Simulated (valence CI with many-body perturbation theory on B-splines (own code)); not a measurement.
Og⁶⁹⁺: E2, M1 decay

Level of theory: valence CI with perturbative core correlation (CI+MBPT): three valence electrons over a frozen Dirac-Fock core [Kr] 4d10, a basis of 7 s, 7 p, 7 d, 7 f, 4 g, 2 h functions for each j, with the one-electron correlation potential Σ1, the two-electron term Σ2, the three-electron term Σ3, Breit, model QED; selected CI, second order for the rest, scaled by the run's own slope (own B-spline code, finite nucleus).

The last digits are not significant, and no measured levels were compared; by estimate large intervals hold to a few tenths of a per cent, small ones and those within an open d or f shell to about a per cent. The list stops below the first excitations out of the core. Only levels of the ground parity were solved; by the run's estimate the other parity begins above the list, which can be wrong where configurations are misplaced. The start configuration was taken from a lighter ion of the sequence.

Lines 1 to 50 of 120 in falling wavelength, among levels below 358.48 eV, chosen from the decays that carry over 1 % of a level's rate. Wavelengths and rates use the calculated energies. Electric multipoles are in the length gauge, E1 and E2 with the static RPA response of the core. S is in atomic units (e²a₀⁴ for E2 and M2, e²a₀⁶ for E3), for M1 in squared Bohr magnetons. Weak lines are less certain than strong ones. Lines between different terms over intervals too small for the method are left out, as are lines whose strength nearly cancels. The highest levels of a list are the least certain.

Levels are named by their leading jj configuration (3d3/2^4 stands for four electrons in 3d with j = 3/2), which in mixed levels can hold well under half, so a name can repeat and another be missing. Letters in brackets count levels of one name in rising energy.

```tsv
λ vac (nm)	Upper	Lower	Type	A (s⁻¹)	S (a.u.)
258.6	(4f5/2^2 4f7/2) J=15/2	(4f5/2^2 4f7/2) J=13/2	M1	3.38e+02	3.47e+00
243.3	(4f5/2^2 4f7/2) J=9/2 [b]	(4f5/2^2 4f7/2) J=11/2 [b]	M1	3.96e+02	2.12e+00
166.6	(4f5/2^3) J=5/2	(4f5/2^3) J=3/2	M1	3.07e+01	3.16e-02
154.4	(4f5/2^2 4f7/2) J=9/2 [b]	(4f5/2^2 4f7/2) J=7/2 [b]	M1	2.15e+03	2.94e+00
133.9	(4f5/2^2 4f7/2) J=11/2 [b]	(4f5/2^2 4f7/2) J=13/2	M1	6.57e+02	7.01e-01
127.1	(4f5/2^2 4f7/2) J=13/2	(4f5/2^2 4f7/2) J=11/2 [a]	M1	4.70e+03	5.01e+00
91.10	(4f5/2^2 4f7/2) J=11/2 [b]	(4f5/2^2 4f7/2) J=9/2 [a]	M1	1.36e+03	4.58e-01
69.36	(4f5/2^2 4f7/2) J=7/2 [c]	(4f5/2^2 4f7/2) J=9/2 [b]	M1	4.91e+03	4.86e-01
66.42	(4f5/2^3) J=5/2	(4f5/2^3) J=9/2	E2	4.75e+00	3.29e-03
66.28	(4f5/2^2 4f7/2) J=9/2 [b]	(4f5/2^2 4f7/2) J=9/2 [a]	M1	2.56e+03	2.76e-01
65.21	(4f5/2^2 4f7/2) J=11/2 [b]	(4f5/2^2 4f7/2) J=11/2 [a]	M1	1.69e+03	2.09e-01
53.19	(4f5/2^2 4f7/2) J=7/2 [c]	(4f5/2^2 4f7/2) J=5/2 [b]	M1	2.17e+04	9.68e-01
51.42	(4f5/2^2 4f7/2) J=9/2 [b]	(4f5/2^2 4f7/2) J=11/2 [a]	M1	7.15e+02	3.61e-02
47.86	(4f5/2^2 4f7/2) J=7/2 [c]	(4f5/2^2 4f7/2) J=7/2 [b]	M1	3.82e+03	1.24e-01
46.65	(4f5/2 4f7/2^2) J=5/2 [c]	(4f5/2 4f7/2^2) J=3/2 [b]	M1	3.23e+04	7.29e-01
38.86	(4f5/2^2 4f7/2) J=7/2 [c]	(4f5/2^2 4f7/2) J=5/2 [a]	M1	9.45e+03	1.64e-01
31.11	(4f5/2 4f7/2^2) J=5/2 [b]	(4f5/2^2 4f7/2) J=7/2 [c]	M1	5.00e+04	3.35e-01
29.86	(4f5/2 4f7/2^2) J=7/2 [b]	(4f5/2^2 4f7/2) J=7/2 [c]	M1	3.30e+05	2.61e+00
26.95	(4f7/2^3) J=15/2	(4f5/2 4f7/2^2) J=17/2	M1	5.54e+04	6.43e-01
26.81	(4f5/2 4f7/2^2) J=9/2 [c]	(4f5/2^2 4f7/2) J=7/2 [c]	M1	8.66e+04	6.19e-01
25.72	(4f5/2^2 4f7/2) J=5/2 [a]	(4f5/2^3) J=5/2	M1	1.53e+05	5.78e-01
25.52	(4f5/2^2 4f7/2) J=7/2 [a]	(4f5/2^3) J=5/2	M1	6.06e+04	2.98e-01
25.47	(4f5/2^2 4f7/2) J=3/2 [a]	(4f5/2^3) J=5/2	M1	1.01e+05	2.47e-01
25.10	(4f5/2 4f7/2^2) J=11/2 [a]	(4f5/2^2 4f7/2) J=11/2 [b]	M1	1.20e+05	8.43e-01
24.91	(4f5/2 4f7/2^2) J=9/2 [b]	(4f5/2^2 4f7/2) J=9/2 [b]	M1	4.84e+05	2.77e+00
24.41	(4f5/2 4f7/2^2) J=7/2 [c]	(4f5/2^2 4f7/2) J=7/2 [c]	M1	4.07e+05	1.75e+00
24.33	(4f5/2 4f7/2^2) J=13/2 [a]	(4f5/2^2 4f7/2) J=13/2	M1	3.73e+05	2.79e+00
23.95	(4f5/2 4f7/2^2) J=3/2 [a]	(4f5/2^2 4f7/2) J=3/2 [b]	M1	6.72e+04	1.37e-01
23.87	(4f5/2 4f7/2^2) J=3/2 [a]	(4f5/2^2 4f7/2) J=5/2 [b]	M1	1.82e+05	3.68e-01
23.47	(4f5/2 4f7/2^2) J=11/2 [b]	(4f5/2^2 4f7/2) J=9/2 [b]	M1	3.71e+05	2.13e+00
23.44	(4f5/2 4f7/2^2) J=7/2 [a]	(4f5/2^2 4f7/2) J=7/2 [b]	M1	2.46e+05	9.39e-01
23.08	(4f5/2 4f7/2^2) J=15/2	(4f5/2^2 4f7/2) J=15/2	M1	8.94e+05	6.52e+00
22.87	(4f5/2^2 4f7/2) J=7/2 [b]	(4f5/2^3) J=5/2	M1	1.82e+06	6.45e+00
22.47	(4f5/2 4f7/2^2) J=5/2 [a]	(4f5/2^2 4f7/2) J=3/2 [b]	M1	1.89e+05	4.78e-01
22.28	(4f5/2^2 4f7/2) J=5/2 [a]	(4f5/2^3) J=3/2	M1	1.34e+06	3.31e+00
22.12	(4f7/2^3) J=9/2	(4f5/2 4f7/2^2) J=9/2 [b]	M1	1.89e+05	7.59e-01
22.12	(4f7/2^3) J=15/2	(4f5/2 4f7/2^2) J=15/2	M1	1.07e+06	6.89e+00
22.09	(4f5/2^2 4f7/2) J=3/2 [a]	(4f5/2^3) J=3/2	M1	1.32e+06	2.10e+00
21.99	(4f5/2 4f7/2^2) J=9/2 [a]	(4f5/2^2 4f7/2) J=7/2 [a]	M1	7.35e+05	2.90e+00
21.97	(4f7/2^3) J=11/2	(4f5/2 4f7/2^2) J=13/2 [b]	M1	1.44e+05	6.80e-01
21.86	(4f7/2^3) J=11/2	(4f5/2 4f7/2^2) J=11/2 [b]	M1	8.15e+05	3.79e+00
21.83	(4f5/2^2 4f7/2) J=11/2 [a]	(4f5/2^3) J=9/2	M1	2.61e+06	1.21e+01
21.83	(4f5/2^2 4f7/2) J=5/2 [b]	(4f5/2^3) J=5/2	M1	1.05e+06	2.44e+00
21.76	(4f5/2^2 4f7/2) J=3/2 [b]	(4f5/2^3) J=5/2	M1	5.93e+05	9.06e-01
21.45	(4f5/2 4f7/2^2) J=9/2 [b]	(4f5/2^2 4f7/2) J=7/2 [b]	M1	2.11e+06	7.70e+00
21.40	(4f5/2 4f7/2^2) J=11/2 [b]	(4f5/2^2 4f7/2) J=11/2 [b]	M1	1.04e+06	4.56e+00
21.40	(4f5/2 4f7/2^2) J=5/2 [a]	(4f5/2^2 4f7/2) J=7/2 [b]	M1	2.99e+05	6.52e-01
21.39	(4f5/2 4f7/2^2) J=1/2	(4f5/2^2 4f7/2) J=3/2 [b]	M1	1.61e+06	1.17e+00
21.36	(4f5/2 4f7/2^2) J=1/2	(4f5/2^2 4f7/2) J=1/2	M1	2.00e+05	1.45e-01
21.31	(4f5/2 4f7/2^2) J=13/2 [b]	(4f5/2^2 4f7/2) J=11/2 [b]	M1	4.65e+05	2.34e+00
```

Cost: the calculation behind this needed 36 s on one thread of Intel Xeon at 2.3 GHz. The host was shared, so the time is rough.
